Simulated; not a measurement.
Ra XLV, 44 electrons, occupied as [Kr] 4d8. All-electron calculation, scalar-relativistic Kohn-Sham, SCAN, spin-polarised, spherical densities, finite nucleus; open shells are filled with parallel spins first (spin-orbit coupling, left out, can overturn this in heavy ions); meta-GGA in the generalised Kohn-Sham scheme; Fermi nuclear charge, rms radius 5.7211 fm. Program: a radial shooting solver on a logarithmic mesh with Libxc functionals.

Unscreened Slater integrals over Kohn-Sham orbitals (cm^-1). They are taken over the spin-up orbitals.

\begin{tabular}{lr}
integral & value \\ \hline
F0(4d,4d) & 585250 \\
F2(4d,4d) & 298330 \\
F4(4d,4d) & 203350 \\
F0(4d,4p) & 584300 \\
F2(4d,4p) & 299320 \\
G1(4d,4p) & 371990 \\
G3(4d,4p) & 238560 \\
F0(4d,4s) & 597360 \\
G2(4d,4s) & 298360 \\
F0(4p,4p) & 585030 \\
F2(4p,4p) & 304620 \\
F0(4p,4s) & 597740 \\
G1(4p,4s) & 401960 \\
F0(4s,4s) & 611930 \\
\end{tabular}

Derived for the open shells (J is the average intra-shell exchange parameter used in DFT+U). 4d: Racah B = F2/49 - 5 F4/441 = 3783 cm^-1, C = 35 F4/441 = 16140 cm^-1, C/B = 4.27, F4/F2 = 0.682, J = (F2 + F4)/14 = 35830 cm^-1.

The run behind this took 0.15 s of wall time on one thread (processor not recorded).
